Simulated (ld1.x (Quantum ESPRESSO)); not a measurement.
**silver (Ag): PAW pseudisation with LDA (PZ), scalar-relativistic reference atom.**

The input file (ld1.x (Quantum ESPRESSO) 7.5):

```
&input
   title='Ag', zed=47., rel=1, dft='PZ', iswitch=3,
   config='[Kr] 4d10 5s1 5p0',
   nld=3, rlderiv=4.35, eminld=-3.0, emaxld=5.0, deld=0.02
 /
 &inputp
   pseudotype=3, lpaw=.true., tm=.true., lloc=-1, rcloc=3.65,
   nlcc=.false.,
   which_augfun='BG', rmatch_augfun=1.05,
   file_pseudopw='Ag.UPF', file_wfcaegen='ae.wfc', file_wfcncgen='nc.wfc', file_beta='beta', file_chi='chi', file_wfcusgen='us.wfc'
 /
6
5S  1  0   1.00   0.00  2.30  2.80  0.0
5S  1  0   0.00   2.55  2.30  2.80  0.0
5P  2  1   0.00   0.00  3.55  4.00  0.0
5P  2  1   0.00   2.35  3.55  4.00  0.0
4D  3  2  10.00   0.00  1.00  1.25  0.0
4D  3  2   0.00   0.70  1.00  1.25  0.0
 &test
   configts(1)='4d10 5s1 5p0'
 /
```

Command:

```bash
ld1.x < Ag.in > Ag.out
```

Resulting log (shortened: banner, matrices, multipoles, cross overlaps and the repeated all-electron block are left out):

```
[... start of the log left out ...]
     [... 1 repeated lines left out ...]
     WARNING: using Bloechl style augmentation functions is not a good idea, as analytical overlap are not implemented in pwscf: use BESSEL or GAUSS instead.
     [... 1 repeated lines left out ...]
     WARNING: using Bloechl style augmentation functions is not a good idea, as analytical overlap are not implemented in pwscf: use BESSEL or GAUSS instead.
     [... 1 repeated lines left out ...]
     WARNING: using Bloechl style augmentation functions is not a good idea, as analytical overlap are not implemented in pwscf: use BESSEL or GAUSS instead.
     [... 1 repeated lines left out ...]
     WARNING: using Bloechl style augmentation functions is not a good idea, as analytical overlap are not implemented in pwscf: use BESSEL or GAUSS instead.
     [... 1 repeated lines left out ...]
     WARNING: using Bloechl style augmentation functions is not a good idea, as analytical overlap are not implemented in pwscf: use BESSEL or GAUSS instead.
     [... 1 repeated lines left out ...]
     WARNING: using Bloechl style augmentation functions is not a good idea, as analytical overlap are not implemented in pwscf: use BESSEL or GAUSS instead.
     [... 1 repeated lines left out ...]
     WARNING: using Bloechl style augmentation functions is not a good idea, as analytical overlap are not implemented in pwscf: use BESSEL or GAUSS instead.
     [... 1 repeated lines left out ...]
     WARNING: using Bloechl style augmentation functions is not a good idea, as analytical overlap are not implemented in pwscf: use BESSEL or GAUSS instead.
     [... 1 repeated lines left out ...]
     WARNING: using Bloechl style augmentation functions is not a good idea, as analytical overlap are not implemented in pwscf: use BESSEL or GAUSS instead.
     [... 1 repeated lines left out ...]
     WARNING: using Bloechl style augmentation functions is not a good idea, as analytical overlap are not implemented in pwscf: use BESSEL or GAUSS instead.
     [... 1 repeated lines left out ...]
     WARNING: using Bloechl style augmentation functions is not a good idea, as analytical overlap are not implemented in pwscf: use BESSEL or GAUSS instead.
     [... 1 repeated lines left out ...]
     WARNING: using Bloechl style augmentation functions is not a good idea, as analytical overlap are not implemented in pwscf: use BESSEL or GAUSS instead.
     [... 1 repeated lines left out ...]
     WARNING: using Bloechl style augmentation functions is not a good idea, as analytical overlap are not implemented in pwscf: use BESSEL or GAUSS instead.
     [... 1 repeated lines left out ...]
     WARNING: using Bloechl style augmentation functions is not a good idea, as analytical overlap are not implemented in pwscf: use BESSEL or GAUSS instead.
     Gaussians generated with zeta:    28.064768

 %%%%%%%%%%%%%%%%%%%%%%%%%%%%%%%%%%%%%%%%%%%%%%%%%%%%%%%%%%%%%%%%%%%%%%%%%%%%%%
     Error in routine new_paw_hamiltonian (1):
     negative rho
 %%%%%%%%%%%%%%%%%%%%%%%%%%%%%%%%%%%%%%%%%%%%%%%%%%%%%%%%%%%%%%%%%%%%%%%%%%%%%%

     stopping ...
```

The run stopped because the spherical valence density built from the smooth waves and the augmentation charge turned negative at some radius.

The run took about 0.25 s on one core of a shared server CPU.
